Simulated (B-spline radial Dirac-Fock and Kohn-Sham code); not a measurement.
# EELS cross sections of the Ac N2 (4p1/2) edge

System: neutral actinium, [Rn] 6d1 7s2. Level of theory: the first Born approximation with generalised oscillator strengths from a Dirac-Hartree-Slater potential (longitudinal and transverse terms; continuum final states only, so no white lines or fine structure); a radial B-spline solver. The edge is taken at 1080.0 eV (tabulated value).

Input file task.json (cfg lists n, l and occupation; rrms is the nuclear radius in fm):

```json
{"items": [{
  "Z": 89,
  "q": 0,
  "cfg": [[1, 0, 2], [2, 0, 2], [2, 1, 6], [3, 0, 2], [3, 1, 6], [3, 2, 10], [4, 0, 2], [4, 1, 6], [4, 2, 10], [4, 3, 14], [5, 0, 2], [5, 1, 6], [5, 2, 10], [6, 0, 2], [6, 1, 6], [6, 2, 1], [7, 0, 2]],
  "A": 227,
  "rrms": 5.6697,
  "do": "eels",
  "beams": [[60, 5], [60, 20], [80, 5], [80, 10], [100, 10], [100, 20], [120, 50], [120, 100], [200, 5], [200, 10], [200, 20], [200, 50], [300, 10], [300, 20]],
  "edges": {"N2": 1080.0}
}]}
```

Command: `python xray2_run.py task.json out`

Partial cross sections σ(β, Δ) in barn, integrated over a window Δ above the edge and up to the collection semi-angle β, for parallel illumination:

```tsv
E₀ (kV)	β (mrad)	Δ = 25 eV	Δ = 50 eV	Δ = 100 eV	Δ = 200 eV	Δ = 300 eV
60	5	1.71	3.32	6.26	11.2	15.0
60	20	12.2	24.0	46.2	85.2	118
80	5	2.18	4.23	7.99	14.3	19.3
80	10	6.06	11.8	22.6	41.1	56.2
100	10	6.55	12.8	24.5	44.9	61.7
100	20	12.4	24.4	47.1	88.0	123
120	50	?	?	?	?	?
120	100	30.0	59.5	119	240	357
200	5	4.00	7.83	14.9	27.3	37.4
200	10	7.58	14.9	28.7	53.4	74.5
200	20	11.8	23.3	45.4	86.0	122
200	50	19.1	37.8	75.0	149	218
300	10	8.03	15.8	30.6	57.4	80.6
300	20	11.6	23.0	45.1	86.2	123
```

Question: Give the row for 120 kV and 50 mrad.

Answer: 21.2 b for 25 eV, 42.1 b for 50 eV, 83.1 b for 100 eV, 163 b for 200 eV, 235 b for 300 eV.

Values without a named source are computed, but for edge energies of neutral atoms, which are taken from tables.
